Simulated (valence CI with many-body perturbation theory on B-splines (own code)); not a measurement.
Hyperfine factors and g values of Mt XCIV

Computed by valence CI with perturbative core correlation (CI+MBPT): six valence electrons over a frozen Dirac-Fock core [Ne], a basis of 9 s, 9 p, 8 d, 6 f, 3 g, 1 h functions for each j, with the one-electron correlation potential Σ1 (screened to all orders), the two-electron term Σ2, the three-electron term Σ3, Breit, model QED; selected single and double excitations, second order for the rest, scaled by the run's own slope (own B-spline code, finite nucleus).

No measured spectrum was set against this ion. As an estimate, large intervals hold to a few tenths of a per cent, small ones and those within an open d or f shell to about a per cent. Among the levels kept, up to 1500 cm⁻¹ of a level comes from second order outside the variational space, and about a tenth of that is noise between levels of different J, which matters for small intervals.

A/g_I is the dipole constant over the nuclear g factor μ/I (μ in nuclear magnetons, uniformly magnetised nucleus), B/Q the quadrupole constant per barn. Both hold the static response of the core; the bare values leave it out. Large factors of s and p1/2 electrons are usually good to 5 to 10 %; those of open d and f shells near neutrality can be off by tens of per cent, and small factors of p3/2, d and f electrons come from cancelling terms and can be off by a factor of two or in sign, in half-filled shells by more. B is blank for J = 1/2, where it vanishes, and for nearly pure S terms. Energies count from the lowest level. Levels with J = 0 are left out.

Levels are named by their leading jj configuration (3d3/2^4 stands for four electrons in 3d with j = 3/2), which in mixed levels can hold well under half, so a name can repeat and another be missing. Letters in brackets count levels of one name in rising energy.

```csv
Level,E (× 10³ cm⁻¹),g,A/g_I (MHz),A/g_I bare,B/Q (MHz/b),B/Q bare
(3s^2 3p1/2^2 3p3/2^2) J=2,0.00,1.304,836000,827000,46500,46000
(3s^2 3p1/2^2 3p3/2 3d3/2) J=2,3158.1,1.030,643000,650000,-8490,-8130
(3s^2 3p1/2^2 3p3/2 3d3/2) J=3,3273.1,1.042,641000,649000,2230000,2220000
(3s^2 3p1/2^2 3p3/2 3d3/2) J=1,3282.4,1.048,636000,644000,-897000,-893000
(3s^2 3p1/2^2 3d3/2^2) J=2,6456.0,0.757,452000,475000,2730,2980
(3s^2 3p1/2^2 3p3/2 3d5/2) J=4,7035.6,1.222,415000,417000,2210000,2190000
(3s^2 3p1/2^2 3p3/2 3d5/2) J=2,7165.5,1.191,222000,230000,-1260000,-1250000
(3s^2 3p1/2^2 3p3/2 3d5/2) J=3,7385.5,1.203,362000,366000,-238000,-233000
(3s^2 3p1/2^2 3p3/2 3d5/2) J=1,7549.0,1.060,-336000,-314000,279000,278000
(3s^2 3p1/2^2 3d3/2 3d5/2) J=3,10417,1.053,248000,261000,81300,80400
(3s^2 3p1/2^2 3d3/2 3d5/2) J=2,10560,1.141,190000,200000,-172000,-177000
(3s^2 3p1/2^2 3d3/2 3d5/2) J=4,10600,1.025,272000,287000,645000,653000
(3s^2 3p1/2^2 3d3/2 3d5/2) J=1,10647,1.477,-48900,-50500,121000,122000
(3s^2 3p1/2^2 3d5/2^2) J=4,14484,1.166,167000,175000,259000,261000
(3s^2 3p1/2^2 3d5/2^2) J=2,14623,1.176,166000,175000,-177000,-178000
(3s^2 3p1/2 3p3/2^3) J=1,20409,1.474,-4580000,-4520000,-961000,-952000
(3s^2 3p1/2 3p3/2^3) J=2,20513,1.129,6290000,6200000,-1970000,-1950000
(3s 3p1/2^2 3p3/2^3) J=2,23183,1.404,1.22e+07,1.20e+07,-1710000,-1700000
(3s^2 3p1/2 3p3/2^2 3d3/2) J=1 [a],23315,1.138,-5740000,-5630000,-535000,-532000
(3s^2 3p1/2 3p3/2^2 3d3/2) J=2 [a],23416,1.036,2740000,2720000,-913000,-906000
(3s^2 3p1/2 3p3/2^2 3d3/2) J=3 [a],23502,1.030,2820000,2790000,123000,126000
(3s^2 3p1/2 3p3/2^2 3d3/2) J=1 [b],23531,1.083,2360000,2330000,-528000,-524000
(3s^2 3p1/2 3p3/2^2 3d3/2) J=4,23569,1.017,3420000,3380000,360000,367000
(3s^2 3p1/2 3p3/2^2 3d3/2) J=2 [b],23788,0.764,5730000,5670000,1170000,1170000
(3s^2 3p1/2 3p3/2^2 3d3/2) J=3 [b],23998,1.136,-543000,-522000,169000,171000
(3s^2 3p1/2 3p3/2^2 3d3/2) J=2 [c],24151,1.239,2650000,2620000,-325000,-327000
(3s^2 3p1/2 3p3/2^2 3d3/2) J=1 [c],24245,1.211,-1480000,-1440000,1170000,1160000
(3s^2 3p1/2 3p3/2^2 3d3/2) J=1 [d],24448,1.066,-5430000,-5320000,-934000,-922000
(3s 3p1/2^2 3p3/2^2 3d3/2) J=2 [a],26151,1.358,1.00e+07,9870000,-598000,-600000
(3s 3p1/2^2 3p3/2^2 3d3/2) J=1 [a],26198,1.659,8330000,8190000,-420000,-415000
(3s 3p1/2^2 3p3/2^2 3d3/2) J=3,26283,1.255,7920000,7800000,13700,10000
(3s 3p1/2^2 3p3/2^2 3d3/2) J=4,26325,1.175,7010000,6910000,552000,556000
(3s 3p1/2^2 3p3/2^2 3d3/2) J=1 [b],26491,1.032,4820000,4750000,79.2,-2790
(3s^2 3p1/2 3p3/2 3d3/2^2) J=2,26520,0.840,1700000,1700000,-1220000,-1210000
(3s^2 3p1/2 3p3/2 3d3/2^2) J=1,26630,0.421,-487000,-437000,430000,429000
```

The calculation behind this needed 6.8 min of wall time on one thread of Intel Xeon at 2.3 GHz. The host was shared with other jobs, which can slow a run.
